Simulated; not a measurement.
The same group exchange along the group B, Al, Ga, In.

Calculated with an electronic-structure code (gas phase, PBE0-D4/def2-TZVP geometries, no zero-point term in ΔE). CCSD(T)/CBS is the MP2 limit (def2-TZVPP, def2-QZVPP) plus CCSD(T) − MP2 in def2-TZVPP, frozen cores. This one scheme is used for every species. def2 core potentials past Kr. For Ga, In outer-core shells are correlated without core-valence functions, which leaves a few kJ/mol of doubt a bond. Scalar relativity is left out up to krypton. One conformer a species, not always the lowest.

Problem. Order these by ΔE at CCSD(T)/CBS, lowest first. (An estimate is asked.)
A. `[NH2][In]([SH])[SH]` + `COCF` → `[NH2][In]([F])[SH]` + `COCS`
B. `[NH2][Al]([SH])[SH]` + `COCF` → `[NH2][Al]([F])[SH]` + `COCS`
C. `[NH2][Ga]([SH])[SH]` + `COCF` → `[NH2][Ga]([F])[SH]` + `COCS`

Solution. B (-83.6 kJ/mol), C (-5.3 kJ/mol), A (+18.3 kJ/mol).

Largest T1 diagnostic: 0.015, for `[NH2][In]([F])[SH]`.

Wall-clock times of runs on species here: PBE0-D4/def2-TZVP vibrational analysis (5 runs), 52 s to 2.8 min each. They ran on 2 to 4 threads of AMD EPYC 7R43 or Arm Neoverse V1 (where recorded). Some shared hosts; development build.
